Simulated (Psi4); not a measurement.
C₂H₆Mg, charge +1, quartet, at a GFN2-xTB geometry of the parent state (such geometries of metal compounds can be far from the true shape) (a state made from the parent by changing its charge; the spin is typed, not shown lowest).

Here is a job for Psi4.
```
memory 2 GB

molecule mol {
1 4
Mg    0.006492    0.006596    0.009254
C     1.776502    0.275413   -1.453055
H     2.442280   -0.566723   -1.296536
H     2.249841    1.220078   -1.207203
H     1.353384    0.279702   -2.452066
C    -1.783744   -0.282771    1.442733
H    -2.267497   -1.208450    1.149181
H    -2.433159    0.575990    1.309535
H    -1.379303   -0.335604    2.447980
}

set {
  basis sto-3g
  reference uks
}

energy('r2scan')
print_variables()
```

Q: What does this run give for the nuclear repulsion energy, total energy, number of basis functions, <S^2>?

A: 
```json
{
  "nuclear_repulsion_energy": "74.5608 Eh",
  "total_energy": "-7508.8543 eV",
  "number_of_basis_functions": "25",
  "<S^2>": "3.757"
}
```

These values belong to the state on which the SCF converged, which isn't shown to be the lowest.
